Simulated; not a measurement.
Fm4+, configuration [Hg] 5f10.25 6p5.75 (fractional occupations, a model configuration). All-electron calculation, Dirac Kohn-Sham, RPBE, spin-unpolarised, spherical densities, point nucleus; open shells fill j = l - 1/2 first. Program: a radial shooting solver on a logarithmic mesh with Libxc functionals.

Spin-orbit splittings of the eigenvalues, e(l+1/2) - e(l-1/2), with zeta = 2 splitting/(2l+1) and mean radii in bohr:

shell   occ.  splitting (eV)  zeta (eV)  <r> j=l-1/2  <r> j=l+1/2
2p         6            5856       3904      0.03949      0.05089
3p         6            1379      919.3       0.1208       0.1412
3d        10           264.4      105.7       0.1211       0.1270
4p         6           374.4      249.6       0.2759       0.3147
4d        10           66.32      26.53       0.3084       0.3195
4f        14           18.42      5.263       0.3022       0.3075
5p         6           96.97      64.65       0.5840       0.6651
5d        10           14.38      5.751       0.7259       0.7532
5f     10.25           2.175     0.6215        1.019        1.045
6p      5.75           16.67      11.11        1.347        1.573

Cost: the calculation behind this took 0.3 s of wall time on one thread of Intel Xeon Platinum 8259CL. The host was shared, so the time is rough.
